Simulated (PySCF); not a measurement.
Si(OH)2(PH2)2 (H6O2P2Si), SMILES O[Si](O)(P)P. Atoms are numbered in the order given.

```xyz
11

O     -0.8270    -0.8377     1.5037
Si    -0.1694    -0.3359     0.0549
O     -0.3529    -1.4813    -1.1460
P      2.0804    -0.1385     0.2270
P     -1.2369     1.6274    -0.3331
H     -0.4576    -1.6466     1.8812
H     -1.2547    -1.6461    -1.4492
H      2.2181     0.4523    -1.0664
H      1.9992     1.1171     0.9044
H     -2.4964     1.0006    -0.6004
H     -0.8498     1.6428    -1.7096
```

Coordinates come from a B3LYP-D3(BJ)/def2-SVP optimisation. This is a generated structure with no PubChem entry under its InChIKey; it may be hypothetical. Other conformers were not sampled.

Level of theory: HF/def2-TZVP (PySCF).

ESP charges are fitted to the potential on shells at 1.4 to 2.0 van der Waals radii. Atomic charges (e):

```json
[
 {"atom": "O1", "IAO": "(withheld)", "meta-Löwdin": "-0.81", "ESP fit": "-0.71"},
 {"atom": "Si2", "IAO": "1.27", "meta-Löwdin": "1.21", "ESP fit": "0.85"},
 {"atom": "O3", "IAO": "(withheld)", "meta-Löwdin": "-0.81", "ESP fit": "-0.70"},
 {"atom": "P4", "IAO": "-0.05", "meta-Löwdin": "-0.11", "ESP fit": "-0.31"},
 {"atom": "P5", "IAO": "-0.04", "meta-Löwdin": "-0.10", "ESP fit": "-0.31"},
 {"atom": "H6", "IAO": "(withheld)", "meta-Löwdin": "0.35", "ESP fit": "0.44"},
 {"atom": "H7", "IAO": "(withheld)", "meta-Löwdin": "0.35", "ESP fit": "0.40"},
 {"atom": "H8", "IAO": "(withheld)", "meta-Löwdin": "-0.01", "ESP fit": "0.10"},
 {"atom": "H9", "IAO": "(withheld)", "meta-Löwdin": "-0.02", "ESP fit": "0.08"},
 {"atom": "H10", "IAO": "(withheld)", "meta-Löwdin": "-0.02", "ESP fit": "0.09"},
 {"atom": "H11", "IAO": "(withheld)", "meta-Löwdin": "-0.02", "ESP fit": "0.05"}
]
```

**Question.** Fill in the missing entries. (Estimate from the structure and the level; the computed values follow.)

**Answer.** 
- O1, IAO: -0.86
- O3, IAO: -0.86
- H6, IAO: 0.37
- H7, IAO: 0.37
- H8, IAO: -0.04
- H9, IAO: -0.05
- H10, IAO: -0.05
- H11, IAO: -0.05

Computed Mayer and Wiberg (Löwdin basis) orders of the bonds:
```
bond    Mayer  Wiberg
------  -----  ------
O1–Si2   1.07    1.60
Si2–O3   1.07    1.60
Si2–P4   1.03    1.28
Si2–P5   1.03    1.27
O1–H6    0.86    1.02
O3–H7    0.87    1.02
P4–H8    0.96    0.97
P4–H9    0.96    0.97
P5–H10   0.95    0.97
P5–H11   0.96    0.97
```
